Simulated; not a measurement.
Reaction (ligand exchange at a B–Cl bond): `BB(C)Cl` + CH₃OH → `BB(C)OC` + HCl

Calculated with an electronic-structure code (gas phase, PBE0-D4/def2-TZVP geometries, no zero-point term in ΔE). CBS: MP2 limit from def2 TZ/QZ plus the TZ coupled-cluster correction, frozen cores. This one scheme is used for every species. DFT in def2-TZVPP. B3LYP here is the variant with VWN-RPA as its local correlation; programs differ in this. Each species was taken in one conformer, which may not be the lowest.

`BB(C)Cl`:

Z-matrix (Å, degrees):
```
C
B 1 1.555
H 1 1.093 2 112.7
H 1 1.099 2 106.8 3 116.6
H 1 1.092 2 113.8 3 -125.7
Cl 2 1.778 1 118.5 3 -34.3
B 2 1.658 1 131.1 3 148.0
H 7 1.199 2 121.3 1 -94.1
H 7 1.198 2 121.9 1 89.1
```

CH₃OH:

Z-matrix (Å, degrees):
```
C
O 1 1.409
H 1 1.097 2 112.4
H 1 1.090 2 107.0 3 -118.5
H 1 1.097 2 112.4 3 123.0
H 2 0.959 1 108.5 3 -61.6
```

`BB(C)OC`:

```xyz
13

B    -1.133   -0.479   -1.044
B    -0.221   -0.127    0.328
C    -0.834   -0.409    1.753
O     1.026    0.408    0.304
C     1.664    0.743   -0.907
H    -1.944    0.283   -1.495
H    -1.079   -1.548   -1.589
H    -1.541    0.392    2.002
H    -0.064   -0.425    2.528
H    -1.404   -1.342    1.801
H     1.813    1.824   -0.955
H     2.639    0.252   -0.947
H     1.077    0.429   -1.780
```

HCl:

Z-matrix (Å, degrees):
```
Cl
H 1 1.279
```

```json
{"level": "r2SCAN-D4", "ΔE (kJ/mol)": "-29.8", "difference from CCSD(T)/CBS": "3.2"}
{"level": "B3LYP-D4", "ΔE (kJ/mol)": "-34.4", "difference from CCSD(T)/CBS": "-1.4"}
{"level": "ωB97M-V", "ΔE (kJ/mol)": "-33.7", "difference from CCSD(T)/CBS": "-0.7"}
{"level": "B2PLYP", "ΔE (kJ/mol)": "-33.3", "difference from CCSD(T)/CBS": "-0.3"}
{"level": "PBE", "ΔE (kJ/mol)": "-27.0", "difference from CCSD(T)/CBS": "6.0"}
{"level": "PBE0", "ΔE (kJ/mol)": "-27.1", "difference from CCSD(T)/CBS": "5.9"}
{"level": "B3LYP", "ΔE (kJ/mol)": "-32.1", "difference from CCSD(T)/CBS": "0.9"}
{"level": "MP2/def2-TZVPP", "ΔE (kJ/mol)": "-32.7", "difference from CCSD(T)/CBS": "0.3"}
{"level": "SCS-MP2/def2-TZVPP", "ΔE (kJ/mol)": "-34.5", "difference from CCSD(T)/CBS": "-1.5"}
{"level": "MP2/def2-QZVPP", "ΔE (kJ/mol)": "-30.7", "difference from CCSD(T)/CBS": "2.3"}
{"level": "CCSD(T)/CBS", "ΔE (kJ/mol)": "-33.0", "difference from CCSD(T)/CBS": "0"}
```

Largest T1 diagnostic among the species: 0.013.

CCSD(T)/CBS has its own doubt, a few kJ/mol and more with outer-core shells, so smaller differences from it don't rank the levels.

Wall times of runs on species here (2 to 13 atoms): PBE0-D4/def2-TZVPP single point (4 runs), 0.2 to 4.5 s each on 2 to 4 threads; r2SCAN-D4/def2-TZVPP single point (4 runs), 0.6 to 8 s each on 2 to 4 threads; wB97M-V/def2-TZVPP single point (4 runs), 0.8 to 18 s each on 2 to 4 threads; PBE0-D4/def2-TZVP vibrational analysis (3 runs), 1.5 s to 2.2 min each on 2 threads; PBE0-D4/def2-TZVP relaxation (4 runs), 0.65 to 86 s each on 2 to 4 threads; CCSD(T)/def2-QZVPP single point (2 runs), 0.95 to 87 s each on 2 threads. They ran on Arm Neoverse N1 or Arm Neoverse V1 (where recorded). Some hosts were shared, and the program was a development build.
